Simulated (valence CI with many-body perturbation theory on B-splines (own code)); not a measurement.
Forbidden lines of Fr66+

Computed by configuration interaction combined with many-body perturbation theory (CI+MBPT): three valence electrons over a frozen Dirac-Fock core [Ar], radial functions for each j: 9 s, 9 p, 10 d, 8 f, 5 g, 3 h, 1 i, with the one-electron correlation potential Σ1, the two-electron term Σ2, the three-electron term Σ3, Breit, model QED; selected CI, second order for the rest (own B-spline code, finite nucleus).

The last digits are not significant, and no measured levels were compared; by estimate large intervals hold to a few tenths of a per cent, small ones and those within an open d or f shell to about a per cent. The list stops below the first excitations out of the core. Only levels of the ground parity were solved; by the run's estimate the other parity begins above the list, which can be wrong where configurations are misplaced.

Lines 1 to 8 of 8 in falling wavelength, among levels below 2329000 cm⁻¹, chosen from the decays that carry over 1 % of a level's rate. Wavelengths and rates use the calculated energies. Electric multipoles are in the length gauge, E1 and E2 with the static RPA response of the core. S is in atomic units (e²a₀⁴ for E2 and M2, e²a₀⁶ for E3), for M1 in squared Bohr magnetons. Weak lines are less certain than strong ones. Lines between different terms over intervals too small for the method are left out, as are lines whose strength nearly cancels. The highest levels of a list are the least certain.

Levels are named by their leading jj configuration (3d3/2^4 stands for four electrons in 3d with j = 3/2), which in mixed levels can hold well under half, so a name can repeat and another be missing. Letters in brackets count levels of one name in rising energy.

| λ vac (Å) | Upper | Lower | Type | A (s⁻¹) | S (a.u.) |
| --- | --- | --- | --- | --- | --- |
| 1118 | (3d3/2^2 3d5/2) J=9/2 | (3d3/2^2 3d5/2) J=5/2 [a] | E2 | 3.11e-04 | 4.84e-06 |
| 1006 | (3d3/2^2 3d5/2) J=7/2 | (3d3/2^2 3d5/2) J=5/2 [a] | M1 | 9.66e+03 | 2.92e+00 |
| 333.5 | (3d3/2^2 3d5/2) J=5/2 [b] | (3d3/2^2 3d5/2) J=3/2 | M1 | 5.36e+04 | 4.42e-01 |
| 83.66 | (3d3/2^2 3d5/2) J=5/2 [a] | (3d3/2^3) J=3/2 | M1 | 3.68e+07 | 4.80e+00 |
| 79.69 | (3d3/2^2 3d5/2) J=3/2 | (3d3/2^3) J=3/2 | M1 | 2.89e+07 | 2.17e+00 |
| 77.24 | (3d3/2^2 3d5/2) J=7/2 | (3d3/2^3) J=3/2 | E2 | 9.11e+03 | 1.79e-04 |
| 76.41 | (3d3/2^2 3d5/2) J=1/2 | (3d3/2^3) J=3/2 | M1 | 1.06e+07 | 3.51e-01 |
| 64.32 | (3d3/2^2 3d5/2) J=5/2 [b] | (3d3/2^3) J=3/2 | M1 | 2.28e+06 | 1.35e-01 |

Time and hardware: the run behind this took 27 s of wall time on one thread of Arm Neoverse V2. The host was shared with other jobs, which can slow a run.
